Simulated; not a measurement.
Ideal-gas functions of C₂H₂Cl₂Si (`ClC1=C(Cl)[SiH2]1`) at 298.15 K and 1 bar, from a frequency run at PBE0-D4/def2-TZVP.

Molar mass 125.03 g/mol, point group C2v (symmetry number 2), electronic degeneracy 1, moments of inertia 184.901, 267.384, 446.237 u Å². Harmonic wavenumbers (cm⁻¹, unscaled): 134, 196, 283, 439, 482, 574, 632, 652, 685, 924, 983, 1032, 1668, 2234, 2246.

Use S(trans) = R[1.5 ln M + 2.5 ln T − 1.1517]; rotational temperatures θ = 24.2544 K / I; S(rot) = R[ln(√π/σ · √(T³/θAθBθC)) + 1.5]; for each mode x = 1.438777 ν̃/T, S = R[x/(eˣ − 1) − ln(1 − e⁻ˣ)] and H = RT x/(eˣ − 1); 1 cm⁻¹ = 0.0119627 kJ/mol; R = 8.31446 J/(mol·K).

Problem. By hand: the entropy, in J/(mol·K).

Solution. Translation 169.1. Rotation: θ = 0.1312, 0.0907, 0.0544 K, giving 113.1. Vibration, mode by mode: 12.08, 9.08, 6.34, 3.47, 2.95, 2.08, 1.66, 1.54, 1.36, 0.53, 0.42, 0.34, 0.02, 0.00, 0.00, in all 41.9. Electronic 0.0. Sum 324.1 J/(mol·K).

Problem. By hand: H − E and G − E in kJ/mol, counted from the electronic energy.

Solution. Zero-point energy ½ × 13164 × 0.0119627 = 78.7; thermal vibration 7.6; translation, rotation and pV give 4 RT = 9.9. H − E = 96.2 kJ/mol, and G − E = 96.2 − 298.15 × 324.1/1000 = -0.4 kJ/mol.

Vibration gives 13 % of the entropy, 12.1 J/(mol·K) of it from the mode under 150 cm⁻¹: soft modes count most, and the harmonic formula is weakest for them.

Wall-clock times of runs on this molecule (7 atoms): PBE0-D4/def2-TZVP relaxation, 37 s; PBE0-D4/def2-TZVP vibrational analysis, 2.8 min. They ran on 2 threads of Arm Neoverse V1. The hosts were shared, and the program was a development build.
